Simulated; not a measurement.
Values are calculated unless marked as measured or tabulated.
Hs, configuration [Rn] 5f14 6d6 7s2 (the NIST ground configuration).

Code: a radial shooting solver on a logarithmic mesh with Libxc functionals. Model: scalar-relativistic Kohn-Sham, LDA (Slater exchange, Perdew-Wang correlation), spin-polarised, spherical densities, finite nucleus; open shells are filled with parallel spins first (spin-orbit coupling, left out, can overturn this in heavy ions); Fermi nuclear charge, rms radius 5.97 fm (estimated from 0.836 A^(1/3) + 0.57 fm); hard spherical wall at 2.5 bohr.

Energy parts (eV):
| part | energy |
|---|---|
| total | -1156422.45 |
| kinetic | 1485680.56 |
| electron-nucleus | -3046579.88 |
| Hartree | 421329.02 |
| exchange-correlation | -16852.14 |

Orbitals (lengths in bohr, moments of r in powers of bohr; r(max) is where P^2 peaks; r(90%) holds 90 % of the orbital's charge):
| orbital | occ. | eigenvalue (eV) | r(90%) | <r> | r(max) |
|---|---|---|---|---|---|
| 1s up | 1 | -173957.8 | 0.0199 | 0.01052 | 0.005810 |
| 1s down | 1 | -173957.8 | 0.0199 | 0.01052 | 0.005810 |
| 2s up | 1 | -34750.98 | 0.0696 | 0.04411 | 0.03685 |
| 2s down | 1 | -34750.80 | 0.0696 | 0.04411 | 0.03685 |
| 2p up | 3 | -26781.35 | 0.0717 | 0.04360 | 0.03348 |
| 2p down | 3 | -26781.18 | 0.0717 | 0.04360 | 0.03348 |
| 3s up | 1 | -9182.629 | 0.169 | 0.1147 | 0.1060 |
| 3s down | 1 | -9182.536 | 0.169 | 0.1147 | 0.1060 |
| 3p up | 3 | -7043.966 | 0.185 | 0.1232 | 0.1133 |
| 3p down | 3 | -7043.870 | 0.185 | 0.1232 | 0.1133 |
| 3d up | 5 | -5638.922 | 0.175 | 0.1133 | 0.09360 |
| 3d down | 5 | -5638.781 | 0.175 | 0.1133 | 0.09360 |
| 4s up | 1 | -2532.955 | 0.350 | 0.2451 | 0.2349 |
| 4s down | 1 | -2532.789 | 0.350 | 0.2451 | 0.2349 |
| 4p up | 3 | -1839.704 | 0.392 | 0.2722 | 0.2599 |
| 4p down | 3 | -1839.542 | 0.392 | 0.2722 | 0.2599 |
| 4d up | 5 | -1304.939 | 0.414 | 0.2810 | 0.2625 |
| 4d down | 5 | -1304.755 | 0.414 | 0.2810 | 0.2625 |
| 4f up | 7 | -792.7411 | 0.408 | 0.2681 | 0.2218 |
| 4f down | 7 | -792.5656 | 0.408 | 0.2681 | 0.2218 |
| 5s up | 1 | -599.7011 | 0.686 | 0.4875 | 0.4706 |
| 5s down | 1 | -599.3381 | 0.686 | 0.4875 | 0.4706 |
| 5p up | 3 | -371.2347 | 0.795 | 0.5607 | 0.5349 |
| 5p down | 3 | -370.8894 | 0.795 | 0.5607 | 0.5349 |
| 5d up | 5 | -180.6193 | 0.925 | 0.6394 | 0.5911 |
| 5d down | 5 | -180.2380 | 0.924 | 0.6389 | 0.5911 |
| 5f up | 7 | -7.1727 | 1.27 | 0.8179 | 0.6743 |
| 5f down | 7 | -6.4012 | 1.25 | 0.8126 | 0.6736 |
| 6s up | 1 | -71.5877 | 1.48 | 1.041 | 0.9615 |
| 6s down | 1 | -70.1585 | 1.47 | 1.036 | 0.9585 |
| 6p up | 3 | -16.1290 | 1.77 | 1.267 | 1.183 |
| 6p down | 3 | -13.9589 | 1.77 | 1.262 | 1.176 |
| 6d up | 5 | 32.1223 | 1.97 | 1.470 | 1.482 |
| 6d down | 1 | 34.6592 | 1.97 | 1.468 | 1.479 |
| 6f up | 0 | 83.8385 | 2.09 | 1.565 | 1.748 |
| 6f down | 0 | 86.1921 | 2.09 | 1.569 | 1.749 |
| 7s up | 1 | 50.4025 | 2.10 | 1.587 | 1.795 |
| 7s down | 1 | 52.5592 | 2.11 | 1.591 | 1.795 |
| 7p up | 0 | 90.0232 | 2.15 | 1.557 | 1.916 |
| 7p down | 0 | 91.8604 | 2.15 | 1.560 | 1.916 |
| 7d up | 0 | 141.9736 | 2.17 | 1.500 | 2.005 |
| 7d down | 0 | 143.7283 | 2.17 | 1.501 | 2.005 |

The highest occupied level is 7s down at 52.559 eV. The pressure on the wall is 5670 GPa. Spin moment in Bohr magnetons: 4.

Timing: the run behind this needed 0.36 s on one thread (processor not recorded).
